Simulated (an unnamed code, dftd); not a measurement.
System: H$_{3}$SiO$_{3}$F, charge 0, singlet. H3SiO3F (fluoro(trihydroxy)silane, SMILES O[Si](O)(F)O).
B3LYP-D3(BJ)/def2-TZVP minimum from the unnamed code:
```xyz
8

O     -0.3992     0.1055    -1.5756
Si     0.0136    -0.0033    -0.0096
O      0.5417    -1.5025     0.3195
O      1.1746     1.0786     0.3320
F     -1.2714     0.3075     0.8921
H     -1.0893    -0.4673    -1.9183
H      0.8076    -1.7184     1.2164
H      0.9968     2.0128     0.2002
```
Charge 0, spin multiplicity 1.

Wanted: enthalpy of formation at 298 K (by atomisation, with harmonic B3LYP-D3(BJ) thermal terms and the atoms' measured values of the G2/97 table; no spin-orbit terms), in kcal/mol. UHF or UKS for unpaired electrons; spin-orbit terms are left out. Correlated methods leave the cores frozen. Rows without X2C or -DK are non-relativistic. CBS(X,Y): correlation extrapolated as X^-3, Hartree-Fock from the larger set. A bracket is a step between two methods taken in the basis named. The functionals are non-relativistic, so their misses hold any scalar relativity. Double hybrids freeze cores in their MP2 part. 'core' is core correlation in cc-pwCVTZ (1s frozen past Ne), 'X2C' scalar relativity in cc-pVTZ-DK, both at CCSD(T). For partners of very few electrons the exact lower level stands in for a higher one.

```
level                                                                                        program  enthalpy of formation at 298 K (kcal/mol)  difference against the last row
------------------------------------------------------------------------------------  --------------  -----------------------------------------  -------------------------------
PBE-D3(BJ)/def2-TZVPD                                                                unnamed + dftd3                                     -339.0                              2.7
r2SCAN-D4/def2-TZVPD                                                                 unnamed + dftd4                                     -331.3                             10.4
B3LYP-D3(BJ)/def2-TZVPD                                                              unnamed + dftd3                                     -322.6                             19.1
PBE0-D3(BJ)/def2-TZVPD                                                               unnamed + dftd3                                     -316.6                             25.1
B2GP-PLYP/def2-TZVPD                                                                         unnamed                                     -320.2                             21.5
CCSD/cc-pV(Q+d)Z                                                                             unnamed                                     -316.1                             25.6
CCSD(T)/CBS(cc-pV(T+d)Z,cc-pV(Q+d)Z) + core + X2C                                            unnamed                                     -340.7                              1.0
CCSDT(Q)/cc-pV(D+d)Z                                                                         unnamed                                     -241.9                             99.8
CCSD(T)/CBS(cc-pV(T+d)Z,cc-pV(Q+d)Z) + [CCSDT(Q) - CCSD(T)]/cc-pV(D+d)Z + core + X2C         unnamed                                     -341.7                              0.0
```
